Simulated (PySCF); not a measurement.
imidazole (C3H4N2), SMILES c1[nH]ccn1. Atoms are numbered in the order given.

```xyz
9

C      0.2372    -1.1476     0.0000
C     -1.0133    -0.5647     0.0000
N     -0.7716     0.7906     0.0000
C      0.5840     0.9626     0.0000
N      1.2181    -0.1892     0.0000
H      0.4770    -2.2113     0.0000
H     -2.0213    -0.9740     0.0000
H     -1.4735     1.5220     0.0000
H      1.0449     1.9515     0.0000
```

Geometry: r2SCAN-D4/def2-SVP.

Two levels are set side by side: PBE/pcSseg-1 (PySCF) and PBE0/pcSseg-1 (PySCF). GIAO shifts against NH3 (¹⁵N), TMS (¹H), TMS (¹³C) at the same level; non-relativistic, no solvent, atoms listed together averaged. Differences are taken from unrounded values.

```json
[
 {"quantity": "δ(¹³C) of C1 (ppm)", "PBE": "135.2"},
 {"quantity": "δ(¹³C) of C2 (ppm)", "PBE": "117.9"},
 {"quantity": "δ(¹⁵N) of N3 (ppm)", "PBE": "186.0"},
 {"quantity": "δ(¹³C) of C4 (ppm)", "PBE": "135.0"},
 {"quantity": "δ(¹⁵N) of N5 (ppm)", "PBE": "305.3"},
 {"quantity": "δ(¹H) of H6 (ppm)", "PBE": "7.48"},
 {"quantity": "δ(¹H) of H7 (ppm)", "PBE": "7.18"},
 {"quantity": "δ(¹H) of H8 (ppm)", "PBE": "8.40"},
 {"quantity": "δ(¹H) of H9 (ppm)", "PBE": "7.58"}
]
```

Q: These are the PBE values. What does PBE0 give? (Estimate from the structure and the level; the computed values follow.)

A: 
| quantity | PBE0 | PBE minus PBE0 |
|---|---|---|
| δ(¹³C) of C1 (ppm) | 137.7 | -2.5 |
| δ(¹³C) of C2 (ppm) | 121.1 | -3.1 |
| δ(¹⁵N) of N3 (ppm) | 183.6 | 2.4 |
| δ(¹³C) of C4 (ppm) | 139.3 | -4.3 |
| δ(¹⁵N) of N5 (ppm) | 308.5 | -3.2 |
| δ(¹H) of H6 (ppm) | 7.62 | -0.14 |
| δ(¹H) of H7 (ppm) | 7.30 | -0.12 |
| δ(¹H) of H8 (ppm) | 8.46 | -0.07 |
| δ(¹H) of H9 (ppm) | 7.75 | -0.16 |

Rough cost on one machine, each run with all the roots and properties that it gave: PBE0 against PBE within a factor of 2.
